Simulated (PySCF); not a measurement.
Species: C6H4ClN.
Atom-mapped SMILES: `[CH:1]#[C:2][c:3]1[cH:4][nH:5][cH:6][c:7]1[Cl:8]` (hydrogens: H9 on C1; H10 on C4; H11 on N5; H12 on C6)

Structure used (PBE0-D3(BJ)/def2-SVP), in Å, numbered top down from 1:
```xyz
12
C6H4ClN angstrom
C      2.8789   -0.5055   -0.4998
C      1.6701   -0.4356   -0.4197
C      0.2598   -0.3399   -0.3160
C     -0.6834   -1.2050   -0.8557
N     -1.9181   -0.7494   -0.5202
C     -1.8251    0.3937    0.2267
C     -0.4854    0.6731    0.3707
Cl     0.1833    1.9998    1.2198
H      3.9486   -0.5655   -0.5696
H     -0.5367   -2.1030   -1.4498
H     -2.7863   -1.1916   -0.7862
H     -2.6971    0.9232    0.5991
```

Computed, not measured: core-valence-separated Tamm–Dancoff BHandHLYP/aug-pcX-1 (pcseg-1 on H, def2-SVPD on Cl) in PySCF, non-relativistic, gas phase, PBE0-D3(BJ)/def2-SVP geometry. BHandHLYP without relativity tends to put these K edges a few eV too low, so spacings mean more than positions.

(1) What does the N 1s absorption edge look like?

(2) What does the C 1s absorption edge look like?

Results:

(1) 
```csv
E (eV),f,core hole on,main final orbital,polarisation
399.99,0.0408,N5,LUMO+1 (62 %),out of plane
400.93,0.0192,N5,LUMO (77 %),in plane
402.99,0.0005,N5,LUMO+4 (64 %),–
403.30,0.0003,N5,LUMO+2 (79 %),–
403.70,0.0009,N5,LUMO+5 (31 %),–
403.88,0.0028,N5,"spread (2 roots, f summed)",mixed
```

The first line with a tenth or more of the strongest one's intensity is at 399.99 eV (f = 0.041), with the hole on N5 (pyrrole-type nitrogen), polarised out of plane: a 1s→π* resonance. It is also the strongest listed.

(2) 
```json
{"E (eV)": "283.45", "f": "0.0574", "core hole on": "C1", "main final orbital": "LUMO+1 (53 %)", "polarisation": "out of plane"}
{"E (eV)": "283.49", "f": "0.0643", "core hole on": "C1", "main final orbital": "LUMO+7 (41 %)", "polarisation": "in plane"}
{"E (eV)": "283.70", "f": "0.0389", "core hole on": "C2", "main final orbital": "LUMO+1 (58 %)", "polarisation": "out of plane"}
{"E (eV)": "283.74", "f": "0.0515", "core hole on": "C2", "main final orbital": "LUMO+7 (43 %)", "polarisation": "in plane"}
{"E (eV)": "284.04", "f": "0.0605", "core hole on": "C4", "main final orbital": "LUMO+1 (72 %)", "polarisation": "out of plane"}
{"E (eV)": "284.30", "f": "0.0455", "core hole on": "C3", "main final orbital": "LUMO+1 (71 %)", "polarisation": "out of plane"}
{"E (eV)": "284.42", "f": "0.0620", "core hole on": "C6", "main final orbital": "LUMO+4 (35 %)", "polarisation": "out of plane"}
{"E (eV)": "284.99", "f": "0.0653", "core hole on": "C7", "main final orbital": "LUMO+4 (58 %)", "polarisation": "out of plane"}
{"E (eV)": "285.77", "f": "0.0539", "core hole on": "C7", "main final orbital": "spread", "polarisation": "in plane"}
{"E (eV)": "285.83", "f": "0.0101", "core hole on": "C1", "main final orbital": "LUMO+3 (55 %)", "polarisation": "in plane"}
{"E (eV)": "286.44", "f": "0.0174", "core hole on": "C6", "main final orbital": "LUMO (66 %)", "polarisation": "in plane"}
{"E (eV)": "286.61", "f": "0.0146", "core hole on": "C4", "main final orbital": "LUMO (67 %)", "polarisation": "in plane"}
{"E (eV)": "286.66", "f": "0.0044", "core hole on": "C1 + C2", "main final orbital": "spread", "polarisation": "in plane"}
{"E (eV)": "286.73", "f": "0.0002", "core hole on": "C2", "main final orbital": "LUMO (34 %)", "polarisation": "–"}
{"E (eV)": "286.81", "f": "0.0006", "core hole on": "C3", "main final orbital": "LUMO+4 (66 %)", "polarisation": "–"}
{"E (eV)": "286.91", "f": "0.0035", "core hole on": "C3", "main final orbital": "LUMO (53 %)", "polarisation": "in plane"}
{"E (eV)": "286.92", "f": "0.0001", "core hole on": "C1", "main final orbital": "LUMO (65 %)", "polarisation": "–"}
{"E (eV)": "286.99", "f": "0.0008", "core hole on": "C2", "main final orbital": "LUMO (55 %)", "polarisation": "–"}
{"E (eV)": "287.00", "f": "0.0029", "core hole on": "C3", "main final orbital": "LUMO (35 %)", "polarisation": "in plane"}
{"E (eV)": "287.04", "f": "0.0059", "core hole on": "C2", "main final orbital": "LUMO+4 (44 %)", "polarisation": "out of plane"}
{"E (eV)": "287.22", "f": "0.0003", "core hole on": "C7", "main final orbital": "LUMO+1 (90 %)", "polarisation": "–"}
{"E (eV)": "287.23", "f": "0.0042", "core hole on": "C1", "main final orbital": "spread", "polarisation": "in plane"}
{"E (eV)": "287.27", "f": "0.0047", "core hole on": "C1", "main final orbital": "LUMO+1 (36 %)", "polarisation": "out of plane"}
{"E (eV)": "287.31", "f": "0.0004", "core hole on": "C6", "main final orbital": "LUMO+1 (78 %)", "polarisation": "–"}
{"E (eV)": "287.47", "f": "0.0028", "core hole on": "C1", "main final orbital": "LUMO+11 (41 %)", "polarisation": "out of plane"}
{"E (eV)": "287.53", "f": "0.0008", "core hole on": "C2", "main final orbital": "LUMO+2/LUMO+5 (2 roots, f summed)", "polarisation": "–"}
```

The first line with a tenth or more of the strongest one's intensity is at 283.45 eV (f = 0.057), with the hole on C1 (terminal alkyne carbon), polarised out of plane: a 1s→π* resonance. The strongest listed is at 284.99 eV (f = 0.065; C7, 1s→π*).

Roots within 0.03 eV whose holes lie on the same, on equivalent or on shared atoms are summed into one line, and the highest roots are left out, as the search may have cut off their partners. Final orbitals are the ground state's empty Kohn–Sham orbitals. A dash: too weak, shared between unlike atoms, or no plane or axis to refer to.

Question: What is the summed oscillator strength of the listed N K lines, and their intensity-weighted mean energy?

Answer: Σf = 0.065 over 6 lines from 399.99 to 403.88 eV; the weighted mean is 400.53 eV. The strongest line holds 63 % of the sum.

The list ends where the root search ended, not at a threshold.

Run time: the PySCF run behind this (12 atoms in its input) took 81 s (wall time) on one thread (processor not recorded).
